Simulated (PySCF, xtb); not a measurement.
Al2(mu-OMe)2(F)4 (C₂H₆Al₂F₄O₂), SMILES C[O][Al]([F])[F].C[O][Al]([F])[F] (of the two monomers; the molecule is their bridged dimer), neutral, multiplicity 1. The values are those of a single conformer.

Harmonic wavenumbers (cm⁻¹) from GFN2-xTB (xtb) at its own minimum, in rising order: 41, 53, 57, 68, 81, 94, 103, 121, 149, 161, 175, 199, 258, 293, 294, 312, 446, 454, 495, 537, 730, 760, 866, 882, 1059, 1092, 1132, 1135, 1140, 1140, 1407, 1407, 1456, 1456, 1462, 1462, 2983, 2984, 2986, 2986, 2989, 2989.

### Question
What does B3LYP-D3(BJ)/def2-SVP in PySCF 2.14.0 give at its own minimum? (An estimate is asked for; the answer gives what the named calculation found.)

### Answer
54, 55, 62, 79, 80, 93, 126, 159, 178, 193, 198, 249, 261, 342, 358, 368, 498, 561, 584, 628, 818, 838, 936, 948, 1088, 1147, 1178, 1179, 1208, 1210, 1469, 1471, 1475, 1476, 1481, 1483, 3043, 3044, 3146, 3147, 3147, 3147. Paired by order, the mean absolute difference is 55 cm⁻¹ and the zero-point energies are 58.5 and 61.8 kcal/mol.
